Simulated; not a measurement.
**Nudged elastic band run: C$_{2}$H$_{7}$NOSn**

The input (input.yaml):

```yaml
crystal:
  periodic: [false, false, false]
  atoms:
    - { symbol: C, position_ang: [-1.060723, 1.64577, 1.383984] }
    - { symbol: "N", position_ang: [-1.325402, 0.495512, 0.931227] }
    - { symbol: Sn, position_ang: [0.266951, -0.708955, 0.360013] }
    - { symbol: C, position_ang: [-0.029938, -1.254773, -1.687506] }
    - { symbol: O, position_ang: [1.914973, 0.393569, 0.607404] }
    - { symbol: H, position_ang: [-1.88692, 2.317828, 1.694144] }
    - { symbol: H, position_ang: [-0.041082, 2.070035, 1.509951] }
    - { symbol: H, position_ang: [0.454792, -1.99203, 1.47138] }
    - { symbol: H, position_ang: [-1.010364, -1.741661, -1.787721] }
    - { symbol: H, position_ang: [-0.015088, -0.355462, -2.318987] }
    - { symbol: H, position_ang: [0.755517, -1.946999, -2.02024] }
    - { symbol: H, position_ang: [2.054385, 1.021865, -0.109548] }
basis:
  gaussian: { orbitals: def2-SVP }
hamiltonian:
  xc: pbe0
  dispersion: d4
neb:
  order_check: false
  images: 1
  f_tol: 0.05
  max_iterations: 60
  climbing: false
  final_atoms:
    - { symbol: C, position_ang: [-1.56770674, 1.83928052, 0.56985627] }
    - { symbol: "N", position_ang: [-0.77085904, 1.05217833, 1.24289305] }
    - { symbol: Sn, position_ang: [0.39480956, -0.60818842, 0.58687825] }
    - { symbol: C, position_ang: [-0.13520684, -0.91007134, -1.46067022] }
    - { symbol: O, position_ang: [2.30329253, -0.09551848, 0.80107199] }
    - { symbol: H, position_ang: [-0.68537545, 1.27203568, 2.23770559] }
    - { symbol: H, position_ang: [-1.56931662, 1.49277125, -0.49767024] }
    - { symbol: H, position_ang: [0.238272, -1.91576506, 1.6792212] }
    - { symbol: H, position_ang: [-0.86047622, -1.73132469, -1.54468556] }
    - { symbol: H, position_ang: [-0.58095025, 0.00854992, -1.86875183] }
    - { symbol: H, position_ang: [0.77175936, -1.16260535, -2.0273101] }
    - { symbol: H, position_ang: [2.5388587, 0.70335664, 0.31556261] }
  initial_path:
    images:
      - { positions_ang: [[-1.060723, 1.64577, 1.383984], [-1.325402, 0.495512, 0.931227], [0.266951, -0.708955, 0.360013], [-0.029938, -1.254773, -1.687506], [1.914973, 0.393569, 0.607404], [-1.88692, 2.317828, 1.694144], [-0.041082, 2.070035, 1.509951], [0.454792, -1.99203, 1.47138], [-1.010364, -1.741661, -1.787721], [-0.015088, -0.355462, -2.318987], [0.755517, -1.946999, -2.02024], [2.054385, 1.021865, -0.109548]] }
      - { positions_ang: [[-1.06247505, 1.76944555, 0.89791122], [-0.9802804, 0.63140788, 1.36082362], [0.33841416, -0.68258425, 0.54469067], [-0.0268601, -0.99927144, -1.50819203], [2.19817069, 0.0616066, 0.68695477], [-1.86528603, 1.45142625, 1.89628529], [-0.48154985, 2.14467289, 0.04319924], [0.3317624, -2.19010283, 1.41740029], [-1.12087152, -1.40642191, -1.54844381], [-0.05025196, -0.03714041, -2.02542512], [0.61779344, -1.71405501, -1.92490377], [2.17853522, 0.91571568, 0.19380063]] }
      - { positions_ang: [[-1.56770674, 1.83928052, 0.56985627], [-0.77085904, 1.05217833, 1.24289305], [0.39480956, -0.60818842, 0.58687825], [-0.13520684, -0.91007134, -1.46067022], [2.30329253, -0.09551848, 0.80107199], [-0.68537545, 1.27203568, 2.23770559], [-1.56931662, 1.49277125, -0.49767024], [0.238272, -1.91576506, 1.6792212], [-0.86047622, -1.73132469, -1.54468556], [-0.58095025, 0.00854992, -1.86875183], [0.77175936, -1.16260535, -2.0273101], [2.5388587, 0.70335664, 0.31556261]] }
```

Run as:

```bash
$ dft run input.yaml --threads 2 --pin off --max-ram 3072MiB --backend cpu --events-out ev --progress --plain --runs-dir out
```

Output, in part (warnings, iteration lines, the closing report on the highest movable image, with atoms numbered from 0):

```
NEB end point (image 0): max|allowed force component| = 1.887e-2 eV/Å (the criterion of neb.relax_end_points is 1.000e-2)
NEB end point (image 2): max|allowed force component| = 1.277e-2 eV/Å (the criterion of neb.relax_end_points is 1.000e-2)
NEB iter   1: max|band force component| = 5.092e0 eV/Å  barrier→ = 3.9939 eV  barrier← = 2.5286 eV  Δτ_max = 0.1987 Å  (85 SCF iters)
NEB iter   2: max|band force component| = 2.557e0 eV/Å  barrier→ = 3.0286 eV  barrier← = 1.5632 eV  Δτ_max = 0.1974 Å  (33 SCF iters)
NEB iter   3: max|band force component| = 4.893e0 eV/Å  barrier→ = 2.0359 eV  barrier← = 0.5706 eV  Δτ_max = 0.1003 Å  (38 SCF iters)
NEB iter   4: max|band force component| = 4.387e0 eV/Å  barrier→ = 1.5040 eV  barrier← = 0.0387 eV  Δτ_max = 0.0920 Å  (32 SCF iters)
NEB iter   5: max|band force component| = 2.222e0 eV/Å  barrier→ = 1.4653 eV  barrier← = 0.0000 eV  Δτ_max = 0.2000 Å  (32 SCF iters)
NEB iter   6: max|band force component| = 1.874e0 eV/Å  barrier→ = 1.4653 eV  barrier← = 0.0000 eV  Δτ_max = 0.1854 Å  (32 SCF iters)
NEB iter   7: max|band force component| = 1.152e0 eV/Å  barrier→ = 1.4653 eV  barrier← = 0.0000 eV  Δτ_max = 0.1935 Å  (32 SCF iters)
NEB iter   8: max|band force component| = 2.134e0 eV/Å  barrier→ = 1.4653 eV  barrier← = 0.0000 eV  Δτ_max = 0.1007 Å  (32 SCF iters)
NEB iter   9: max|band force component| = 5.900e-1 eV/Å  barrier→ = 1.4653 eV  barrier← = 0.0000 eV  Δτ_max = 0.0582 Å  (33 SCF iters)
NEB iter  10: max|band force component| = 2.393e-1 eV/Å  barrier→ = 1.4653 eV  barrier← = 0.0000 eV  Δτ_max = 0.0258 Å  (32 SCF iters)
NEB iter  11: max|band force component| = 1.190e-1 eV/Å  barrier→ = 1.4653 eV  barrier← = 0.0000 eV  Δτ_max = 0.0312 Å  (33 SCF iters)
NEB iter  12: max|band force component| = 1.084e-1 eV/Å  barrier→ = 1.4653 eV  barrier← = 0.0000 eV  Δτ_max = 0.0448 Å  (32 SCF iters)
NEB iter  13: max|band force component| = 8.779e-2 eV/Å  barrier→ = 1.4653 eV  barrier← = 0.0000 eV  Δτ_max = 0.0369 Å  (33 SCF iters)
NEB iter  14: max|band force component| = 4.544e-2 eV/Å  barrier→ = 1.4653 eV  barrier← = 0.0000 eV  Δτ_max = 0.0000 Å  (60 SCF iters)
Total energy: -11543.68877377 eV, -424.2227378429 hartree
Atom 0 at    -1.567707     1.839281     0.569856 Å, force     0.001034    -0.001619     0.003500 eV/Å
Atom 1 at    -0.770859     1.052178     1.242893 Å, force    -0.005961     0.004539    -0.000626 eV/Å
Atom 2 at     0.394810    -0.608188     0.586878 Å, force    -0.003757     0.003459    -0.000466 eV/Å
Atom 3 at    -0.135207    -0.910071    -1.460670 Å, force    -0.000226    -0.005619    -0.009909 eV/Å
Atom 4 at     2.303293    -0.095518     0.801072 Å, force     0.000234     0.004608    -0.003212 eV/Å
Atom 5 at    -0.685375     1.272036     2.237706 Å, force    -0.000038    -0.000972    -0.011264 eV/Å
Atom 6 at    -1.569317     1.492771    -0.497670 Å, force     0.006064    -0.002046     0.009520 eV/Å
Atom 7 at     0.238272    -1.915765     1.679221 Å, force     0.001412     0.000492     0.000564 eV/Å
Atom 8 at    -0.860476    -1.731325    -1.544686 Å, force     0.010917     0.009918     0.000447 eV/Å
Atom 9 at    -0.580950     0.008550    -1.868752 Å, force     0.005314    -0.009662     0.004927 eV/Å
Atom 10 at     0.771759    -1.162605    -2.027310 Å, force    -0.012766     0.003492     0.003298 eV/Å
Atom 11 at     2.538859     0.703357     0.315563 Å, force    -0.002227    -0.006590     0.003221 eV/Å
Dipole moment:     0.201045    -0.496175    -0.277235 e Å
```

The forces met the threshold. The highest image is an end point: on this band no image between the ends rises above it. So few images can step over the top or miss a turn of the path. The orbitals stay closed-shell, which can raise the energy where a bond breaks towards radicals; this wasn't checked here.

Final band (atoms are numbered from 1 in the order of the input):

```json
{"image": "0", "path coordinate (Å)": "0.00", "energy (kJ/mol)": "0.0", "C1–H6 (Å)": "1.11", "N2–H6 (Å)": "2.05"}
{"image": "1", "path coordinate (Å)": "2.31", "energy (kJ/mol)": "10.8", "C1–H6 (Å)": "1.11", "N2–H6 (Å)": "2.06"}
{"image": "2", "path coordinate (Å)": "4.62", "energy (kJ/mol)": "141.4", "C1–H6 (Å)": "1.97", "N2–H6 (Å)": "1.02"}
```

Run time: 47 s on 2 threads of AMD EPYC 7R13 Processor (Zen 3) (shared host), peak memory 0.31 GiB.
